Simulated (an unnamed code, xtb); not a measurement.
One start, two levels: C2H6GaN (intended: SMILES [H]/N=[CH]\[GaH][CH3]), flat 2D drawing with 0.05 A of noise.

```xyz
10

H     -0.6686     2.3482    -1.9613
N      0.3792     1.9437    -1.9792
C      0.8599     0.7545    -0.9770
Ga    -0.4984    -0.0288     0.1862
C     -0.0389    -1.2664     1.1942
H      1.6960     0.1874    -1.0224
H     -1.9773     0.7337     0.2145
H     -1.0466    -1.2205     1.6748
H      1.0362    -1.3475     0.7080
H      0.2585    -2.1045     1.9622
```
Charge 0, spin multiplicity 1.

With GFN2-xTB (xtb) the first stationary point (minimum) lies 723.1 kJ/mol below the start; the intended bonds are there; point group Cs.

Question: What does B3LYP (VWN5)/def2-TZVP, restricted (unnamed code) give from the same start?

Answer: The same connectivity: the first stationary point (minimum) lies 735.1 kJ/mol below the start; the intended bonds are there; point group Cs.
Bonds (Å): H1–N2 1.025, N2–C3 1.274, C3–Ga4 2.012, C3–H6 1.097, Ga4–C5 1.980, Ga4–H7 1.582, C5–H8 1.093, C5–H9 1.090, C5–H10 1.093; angles (°): H1–N2–C3 111.6, N2–C3–Ga4 124.0, N2–C3–H6 114.9, Ga4–C3–H6 121.1, C3–Ga4–C5 124.6, C3–Ga4–H7 112.8, C5–Ga4–H7 122.6, Ga4–C5–H8 109.9, Ga4–C5–H9 112.6, Ga4–C5–H10 109.8, H8–C5–H9 108.7, H8–C5–H10 107.0, H9–C5–H10 108.7. The multiplicity was held at 1; other spin states were not compared, and one may lie lower. Bonds are judged by distance (1.2 times the sum of covalent radii, 1.32 for bridging hydrogen, 1.5 where pieces are held stiffly; atoms across a flat four-ring of two O, N, S or halogen bridges, and doubly bridged s-block atoms, are not joined).
